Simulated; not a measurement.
Geometry (Å), basis def2-TZVPD:
```xyz
2

Ge     0.00000     0.00000    -1.50938
I      0.00000     0.00000     0.91132
```

Output of a run of the program:

```
WARN dft: RAYON_NUM_THREADS=1 ignored (pool sized by the plan → 1); use --threads N
Functional definition: PBE-QIDH
integrals: 0.08 GiB planned
873 factors; integrals over basis functions are off by at most 1.1e-3 eV
mean field: 0.45 GiB planned
mean field evaluation 1: about -64582.7270 eV, gradient 2.4e1 eV
mean field evaluation 2: about -64582.7913 eV, gradient 2.4e1 eV
mean field evaluation 4: about -64584.9958 eV, gradient 4.3e0 eV
mean field evaluation 8: about -64585.0266 eV, gradient 2.3e-1 eV
mean field evaluation 16: about -64585.0272 eV, gradient 3.0e-5 eV
mean field -64585.02716866 eV, -2373.4559711446 hartree, gradient 6.1e-6 eV, S^2 0.000000; 0 other end points of the search recorded, 0 dependent functions left out
23 core orbitals not correlated
reference -64585.02717705 eV, -2373.4559714530 hartree; 5, 5 occupied and 85, 85 virtual orbitals, 873 factors
second order -6.44599966 eV of doubles, -0.00000000 eV of singles
Total energy: -64587.17584361 eV, -2373.5349334924 hartree
```

Question: Write an input that produces this run.

Answer: This is not unique; one that fits is 
Input:
```yaml
crystal:
  periodic: [false, false, false]
  atoms:
    - {symbol: Ge, position_ang: [-0.00000000, -0.00000000, -1.50938001]}
    - {symbol: I, position_ang: [0.00000000, 0.00000000, 0.91132378]}
basis:
  gaussian:
    orbitals: def2-TZVPD
hamiltonian:
  xc: {name: PBE-QIDH}
total_charge: 1
magnetization: {spin_polarized: false}
correlation: {electrons: outside_noble_gas}
```
